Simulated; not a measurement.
One change: `FC[SiH2]CBr` becomes `B[SiH2]CBr`.

PBE0-D4/def2-TZVP geometries, multiplicity 1. Each molecule was computed in one conformer, which needn't be the lowest.

Scalar relativity is left out up to krypton.

```csv
property,`FC[SiH2]CBr`
HOMO energy (PBE0/def2-TZVPP) / eV,-7.88
HOMO–LUMO gap (B3LYP/def2-TZVPP) / eV,6.92
HOMO–LUMO gap (ωB97M-V/def2-TZVPP) / eV,11.55
HOMO energy (B3LYP/def2-TZVPP) / eV,-7.64
HOMO–LUMO gap (PBE0/def2-TZVPP) / eV,7.42
size of the dipole moment (B3LYP/def2-TZVPP) / D,1.50
```

Q: Give the same properties after the change, and the shifts. (An estimate is asked.)

A: Computed: 
| property | `B[SiH2]CBr` | shift |
| --- | --- | --- |
| HOMO energy (PBE0/def2-TZVPP) / eV | -7.60 | 0.28 |
| HOMO–LUMO gap (B3LYP/def2-TZVPP) / eV | 4.53 | -2.39 |
| HOMO–LUMO gap (ωB97M-V/def2-TZVPP) / eV | 9.12 | -2.43 |
| HOMO energy (B3LYP/def2-TZVPP) / eV | -7.37 | 0.27 |
| HOMO–LUMO gap (PBE0/def2-TZVPP) / eV | 4.97 | -2.45 |
| size of the dipole moment (B3LYP/def2-TZVPP) / D | 2.02 | 0.52 |

With PBE0 the HOMO rises by 0.28 eV and the LUMO falls by 2.17 eV, so the gap narrows by about 2.45 eV. PBE moves the HOMO by 0.25 eV and ωB97M-V by 0.32 eV. Dipoles are sizes alone; their direction can turn.

B3LYP here is the variant with VWN-RPA as its local correlation; programs differ in this.

Spin–orbit coupling is left out; it splits and shifts lone-pair levels of the heavy atoms by tenths of an eV.

Positive LUMOs are unbound, so they and the gaps depend on the basis.

Wall-clock times of runs on species here (10 to 11 atoms): PBE0-D4/def2-TZVPP single point (2 runs), 3.2 to 6 s each on 2 to 4 threads; wB97M-V/def2-TZVPP single point (2 runs), 12 to 20 s each on 2 to 4 threads; PBE0-D4/def2-TZVP relaxation (2 runs), 15 to 28 s each on 2 to 4 threads, plus one NVIDIA H100 GPU for one of the runs. They ran on AMD EPYC 7R13 or Arm Neoverse V2. The hosts and some GPUs were shared with other jobs. The program was a development build.
